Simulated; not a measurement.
Reactions of C$_{3}$H$_{9}$AlSi, SMILES `C=[CH][AlH][CH2][SiH3]`.

Program: an electronic-structure code. Geometries: PBE0-D4/def2-TZVP. ΔE: electronic, gas phase. CBS: MP2 limit from def2 TZ/QZ plus the TZ coupled-cluster correction, frozen cores. This one scheme is used for every species, atoms too. Functionals use def2-TZVPP. Open shells (•) are unrestricted, without spin–orbit coupling. Spin–orbit coupling would lower the free atoms: a little for Al, C, Si. For As, Br, Ga outer-core shells are correlated without core-valence functions, so the limit isn't a true one: a few kJ/mol of doubt a bond, and 10 to 20 or more in all where bonds break to atoms. Scalar relativity is left out up to krypton. Each species was taken in one conformer, which may not be the lowest. Close contacts that the SMILES don't draw, and that count in the energies: Cl···Al 2.48 Å in `[SiH3][CH2][AlH][CH2]Cl`.

| reaction | HF/CBS(def2) (kcal/mol) | MP2/CBS(def2) (kcal/mol) | B2PLYP (kcal/mol) | CCSD(T)/CBS(def2) (kcal/mol) |
| --- | --- | --- | --- | --- |
| `C=[CH][AlH][CH2][SiH3]` + NH₃ → `C=[CH][AlH][NH2]` + `C[SiH3]` | -23.1 | -19.4 | -21.4 | -19.4 |
| `C=[CH][AlH][CH2][SiH3]` + CH₄ → `C=[CH][AlH][CH3]` + `C[SiH3]` | 2.9 | 5.2 | 3.8 | 4.8 |
| `C=[CH][AlH][CH2][SiH3]` + `[OH][GaH2]` → `[SiH3][O][GaH2]` + `C=[CH][AlH][CH3]` | -28.0 | -21.0 | -22.7 | -20.9 |
| `C=[CH][AlH][CH2][SiH3]` + `CCl` → `[SiH3][CH2][AlH][CH2]Cl` + `C=C` | 2.4 | 0.1 | 0.3 | -0.3 |
| `C=[CH][AlH][CH2][SiH3]` + HCl → `C=[CH][AlH][Cl]` + `C[SiH3]` | -43.5 | -38.8 | -39.9 | -38.1 |
| `C=[CH][AlH][CH2][SiH3]` + `[SiH3][AsH2]` → `C=C[SiH2][AsH2]` + `[AlH2][CH2][SiH3]` | 2.1 | 1.8 | 2.3 | 2.2 |
| `C=[CH][AlH][CH2][SiH3]` + HBr → `[SiH3][CH2][AlH][Br]` + `C=C` | -43.0 | -40.5 | -39.6 | -39.6 |
| `C=[CH][AlH][CH2][SiH3]` + `NB(O)Cl` → `NB(Cl)O[SiH3]` + `C=[CH][AlH][CH3]` | -22.0 | -16.5 | -17.8 | -16.5 |
| `C=[CH][AlH][CH2][SiH3]` → `C[Si]1([AlH2])CC1` | 18.7 | 7.8 | 10.0 | 9.4 |
| `C=[CH][AlH][CH2][SiH3]` → Al• + 3 C• + 9 H• + Si• | 903.2 | 1190.4 | 1170.6 | 1184.3 |

Largest T1 diagnostic: 0.018, for Al•.

Wall times of runs on species here (2 to 14 atoms): PBE0-D4/def2-TZVPP single point (21 runs), 0.2 to 4.6 s each; PBE0-D4/def2-TZVP relaxation (21 runs), 0.65 to 83 s each; CCSD(T)/def2-TZVPP single point (21 runs), 0.25 s to 16 min each; PBE0-D4/def2-TZVP vibrational analysis (17 runs), 1.5 s to 2.9 min each. They ran on 2 to 4 threads of various AMD EPYC, Arm Neoverse and Intel Xeon processors (where recorded). Some hosts were shared with other jobs. The program was a development build.
